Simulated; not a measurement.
```yaml
crystal:
  periodic: [false, false, false]
  atoms:
    - {symbol: Al, position_ang: [0.292896, 0.513495, -0.006262]}
    - {symbol: Cl, position_ang: [2.367985, 0.444737, -0.007522]}
    - {symbol: Cl, position_ang: [-0.727898, 2.298103, -0.011934]}
    - {symbol: C, position_ang: [-0.658636, -1.132997, -0.038674]}
    - {symbol: N, position_ang: [-1.249178, -2.099000, -0.050703]}
basis:
  gaussian: {orbitals: aug-cc-pVDZ, fitting: {mean_field: def2-universal-jkfit}}
magnetization: {spin_polarized: true, initial_magnetization: 2}
hamiltonian: {xc: {name: PBE0}, dispersion: d4}
scf: {omitted_lower_state_checks: [starts]}
output: {forces: true}
```

```sh
$ dft run in.yaml --threads 4 --pin off --events-out ev --progress --plain --max-ram 3916MiB
```

Shortened log:

```
Functional definition: PBE0
536 factors; integrals over basis functions are off by at most 2.0e-1 eV
mean field evaluation 1: about -34140.0153 eV, gradient 4.3e1 eV
mean field evaluation 2: about -33905.7971 eV, gradient 1.3e2 eV
mean field evaluation 4: about -34144.0548 eV, gradient 3.8e1 eV
mean field evaluation 8: about -34152.7872 eV, gradient 3.1e0 eV
mean field evaluation 16: about -34152.9006 eV, gradient 3.1e-1 eV
mean field evaluation 32: about -34153.2002 eV, gradient 2.1e-5 eV
mean field -34153.20017809 eV, -1255.1069566744 hartree, gradient 5.6e-6 eV, S^2 2.004975; 0 other end points of the search recorded, 0 dependent functions left out
reference -34153.20023119 eV, -1255.1069586255 hartree; 31, 29 occupied and 96, 98 virtual orbitals, 536 factors
Total energy: -34153.32964218 eV, -1255.1117143920 hartree
Atom 0 at     0.292896     0.513495    -0.006262 Å, force     0.001684    -0.726642     0.022920 eV/Å
Atom 1 at     2.367985     0.444737    -0.007522 Å, force     0.582571    -0.080235    -0.001491 eV/Å
Atom 2 at    -0.727898     2.298103    -0.011934 Å, force    -0.540908     0.769483    -0.004963 eV/Å
Atom 3 at    -0.658636    -1.132997    -0.038674 Å, force     8.503207    14.108473     0.134078 eV/Å
Atom 4 at    -1.249178    -2.099000    -0.050703 Å, force    -8.546554   -14.071079    -0.150545 eV/Å
Dipole moment:    -0.082492    -0.092232    -0.001097 e Å
Checks for a lower state left out: starts
```

Run time 7.5 s (4 threads of Arm Neoverse V1 on a shared host).
